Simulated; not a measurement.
## Nudged elastic band run: CH8Ge

Input:

```yaml
crystal:
  periodic: [false, false, false]
  atoms:
    - { symbol: Ge, position_ang: [-0.14836, 0.340909, 0.187746] }
    - { symbol: C, position_ang: [-0.202159, 0.424221, 2.134832] }
    - { symbol: H, position_ang: [-1.241302, 0.454341, 2.488924] }
    - { symbol: H, position_ang: [0.289143, -0.456137, 2.569758] }
    - { symbol: H, position_ang: [0.313909, 1.324655, 2.493521] }
    - { symbol: H, position_ang: [1.304481, 0.294652, -0.30812] }
    - { symbol: H, position_ang: [-0.835308, 1.573207, -0.419956] }
    - { symbol: H, position_ang: [-0.874, -0.916478, -0.314738] }
    - { symbol: H, position_ang: [1.071061, -2.867255, 0.789158] }
    - { symbol: H, position_ang: [1.562036, -3.076412, 1.327175] }
basis:
  gaussian: { orbitals: def2-SVP }
hamiltonian:
  xc: r2scanh
neb:
  order_check: false
  images: 4
  f_tol: 0.05
  max_iterations: 60
  climbing: false
  final_atoms:
    - { symbol: Ge, position_ang: [-0.0716649, -0.4269131, -0.83844185] }
    - { symbol: C, position_ang: [0.31916469, -0.15374677, 3.02873445] }
    - { symbol: H, position_ang: [-0.76849057, -0.15115405, 2.89127745] }
    - { symbol: H, position_ang: [0.55255517, -0.05124919, 4.09537555] }
    - { symbol: H, position_ang: [0.75951228, 0.68552238, 2.47819095] }
    - { symbol: H, position_ang: [1.28626728, 0.24676304, -0.62200431] }
    - { symbol: H, position_ang: [-1.17127367, 0.41735953, -0.19006144] }
    - { symbol: H, position_ang: [-0.34421632, -0.55101573, -2.34148339] }
    - { symbol: H, position_ang: [-0.05660882, -1.82241452, -0.20731563] }
    - { symbol: H, position_ang: [0.73425587, -1.0974486, 2.65402821] }
  initial_path:
    images:
      - { positions_ang: [[-0.14836, 0.340909, 0.187746], [-0.202159, 0.424221, 2.134832], [-1.241302, 0.454341, 2.488924], [0.289143, -0.456137, 2.569758], [0.313909, 1.324655, 2.493521], [1.304481, 0.294652, -0.30812], [-0.835308, 1.573207, -0.419956], [-0.874, -0.916478, -0.314738], [1.071061, -2.867255, 0.789158], [1.562036, -3.076412, 1.327175]] }
      - { positions_ang: [[-0.07766099, 0.19649124, 0.10945836], [-0.12031798, 0.26873395, 2.2013836], [-1.15145351, 0.18868842, 2.55987527], [0.46378937, -0.5565666, 2.62100033], [0.30265304, 1.2149063, 2.55634237], [1.38008917, 0.13192692, -0.38714298], [-0.75136151, 1.45182006, -0.47708573], [-0.8299628, -1.05203559, -0.39024061], [0.89094019, -2.38263603, 0.7221335], [1.13278604, -2.36562567, 1.43257592]] }
      - { positions_ang: [[-0.00696198, 0.05207347, 0.03117071], [-0.03847696, 0.11324691, 2.2679352], [-1.06160503, -0.07696416, 2.63082653], [0.63843574, -0.65699619, 2.67224265], [0.29139709, 1.1051576, 2.61916373], [1.45569733, -0.03079815, -0.46616597], [-0.66741503, 1.33043312, -0.53421546], [-0.78592561, -1.18759318, -0.46574323], [0.71081937, -1.89801706, 0.655109], [0.70353608, -1.65483935, 1.53797683]] }
      - { positions_ang: [[0.00837703, -0.10149095, -0.17406686], [0.06578778, -0.00234665, 2.44671569], [-0.96704274, -0.19806317, 2.71129722], [0.69111817, -0.57601863, 2.97736616], [0.38051774, 0.97733107, 2.61609772], [1.45205459, -0.04037595, -0.52894283], [-0.73460816, 1.09926363, -0.48823655], [-0.67996887, -1.11450073, -0.87109231], [0.48528541, -1.68904896, 0.45581427], [0.53798005, -1.25904667, 1.80334748]] }
      - { positions_ang: [[-0.03164393, -0.26420202, -0.50625435], [0.19247624, -0.07804671, 2.73772507], [-0.86776665, -0.17460861, 2.80128733], [0.62183667, -0.31363391, 3.53637086], [0.57001501, 0.83142673, 2.54714434], [1.36916093, 0.10319355, -0.57547357], [-0.95294092, 0.75831158, -0.339149], [-0.5120926, -0.83275823, -1.60628785], [0.21433829, -1.75573174, 0.12424932], [0.63611796, -1.17824763, 2.22868784]] }
      - { positions_ang: [[-0.0716649, -0.4269131, -0.83844185], [0.31916469, -0.15374677, 3.02873445], [-0.76849057, -0.15115405, 2.89127745], [0.55255517, -0.05124919, 4.09537555], [0.75951228, 0.68552238, 2.47819095], [1.28626728, 0.24676304, -0.62200431], [-1.17127367, 0.41735953, -0.19006144], [-0.34421632, -0.55101573, -2.34148339], [-0.05660882, -1.82241452, -0.20731563], [0.73425587, -1.0974486, 2.65402821]] }
```

Launched with:

```bash
$ dft run input.yaml --threads 2 --pin off --max-ram 3072MiB --backend cpu --events-out ev --progress --plain --runs-dir out
```

Output, in part (warnings, iteration lines, the closing report on the highest movable image, with atoms numbered from 0):

```
NEB end point (image 0): max|allowed force component| = 2.515e-2 eV/Å (the criterion of neb.relax_end_points is 1.000e-2)
NEB end point (image 5): max|allowed force component| = 2.470e-2 eV/Å (the criterion of neb.relax_end_points is 1.000e-2)
NEB iter   1: max|band force component| = 7.121e0 eV/Å  barrier→ = 5.9397 eV  barrier← = 6.4524 eV  Δτ_max = 0.2000 Å  (141 SCF iters)
NEB iter   2: max|band force component| = 3.136e0 eV/Å  barrier→ = 4.5868 eV  barrier← = 5.0995 eV  Δτ_max = 0.2000 Å  (102 SCF iters)
NEB iter   3: max|band force component| = 2.424e0 eV/Å  barrier→ = 3.1924 eV  barrier← = 3.7051 eV  Δτ_max = 0.2000 Å  (100 SCF iters)
NEB iter   4: max|band force component| = 4.756e0 eV/Å  barrier→ = 2.0711 eV  barrier← = 2.5838 eV  Δτ_max = 0.1000 Å  (99 SCF iters)
NEB iter   5: max|band force component| = 1.748e0 eV/Å  barrier→ = 1.5650 eV  barrier← = 2.0777 eV  Δτ_max = 0.2000 Å  (93 SCF iters)
NEB iter   6: max|band force component| = 6.847e-1 eV/Å  barrier→ = 1.6627 eV  barrier← = 2.1754 eV  Δτ_max = 0.1240 Å  (91 SCF iters)
NEB iter   7: max|band force component| = 2.460e-1 eV/Å  barrier→ = 1.5291 eV  barrier← = 2.0418 eV  Δτ_max = 0.0655 Å  (91 SCF iters)
NEB iter   8: max|band force component| = 1.461e-1 eV/Å  barrier→ = 1.4633 eV  barrier← = 1.9760 eV  Δτ_max = 0.0761 Å  (91 SCF iters)
NEB iter   9: max|band force component| = 1.154e-1 eV/Å  barrier→ = 1.4008 eV  barrier← = 1.9135 eV  Δτ_max = 0.0403 Å  (89 SCF iters)
NEB iter  10: max|band force component| = 3.689e-2 eV/Å  barrier→ = 1.3908 eV  barrier← = 1.9035 eV  Δτ_max = 0.0000 Å  (182 SCF iters)
Total energy: -57674.23298927 eV, -2119.4889693565 hartree
Atom 0 at     0.015406    -0.077363     0.119500 Å, force    -0.163273     0.745517     0.659496 eV/Å
Atom 1 at     0.032679     0.073693     2.190737 Å, force    -0.227765     0.357810    -0.540791 eV/Å
Atom 2 at    -1.004694     0.036077     2.549931 Å, force    -0.094868     0.183842    -0.075394 eV/Å
Atom 3 at     0.627646    -0.509518     2.930204 Å, force    -0.010933    -0.190703    -0.857315 eV/Å
Atom 4 at     0.403883     1.098331     2.272318 Å, force    -0.162471     0.403597     0.196335 eV/Å
Atom 5 at     1.438893     0.128503    -0.436457 Å, force    -0.076204    -0.011514     0.214073 eV/Å
Atom 6 at    -0.833147     1.170671    -0.060332 Å, force    -0.141673     0.628567    -0.365799 eV/Å
Atom 7 at    -0.653958    -1.094697    -0.873328 Å, force     0.131858    -0.033307     0.873938 eV/Å
Atom 8 at     0.629347    -2.096149     0.814087 Å, force     0.354721    -0.647078     0.592784 eV/Å
Atom 9 at     0.583446    -1.633845     1.441641 Å, force     0.390608    -1.436731    -0.697328 eV/Å
Dipole moment:     0.027284    -0.072354     0.155356 e Å
```

It converged. Neighbouring images differ by up to 1.7 eV, so the band resolves the path poorly. No image climbed, so the highest image needn't sit at the top of the path. A band with more images between the same ends climbed to 3.29 eV, so this one has probably stepped over the top. The orbitals stay closed-shell, which can raise the energy where a bond breaks towards radicals; this wasn't checked here.

Final band (atoms are numbered from 1 in the order of the input):

| image | path coordinate (Å) | energy (kJ/mol) | Ge1–C2 (Å) | H9–H10 (Å) | Ge1–H9 (Å) |
| --- | --- | --- | --- | --- | --- |
| 0 | 0.00 | 0.0 | 1.95 | 0.76 | 3.48 |
| 1 | 1.26 | 7.2 | 1.96 | 0.76 | 3.02 |
| 2 | 2.51 | 134.2 | 2.08 | 0.78 | 2.22 |
| 3 | 3.77 | 128.4 | 2.65 | 1.51 | 1.63 |
| 4 | 5.03 | -39.2 | 3.39 | 2.10 | 1.53 |
| 5 | 6.28 | -49.5 | 3.90 | 3.06 | 1.53 |

The run took 100 s on 2 threads of Arm Neoverse V1, on a shared host, peak memory 0.18 GiB.
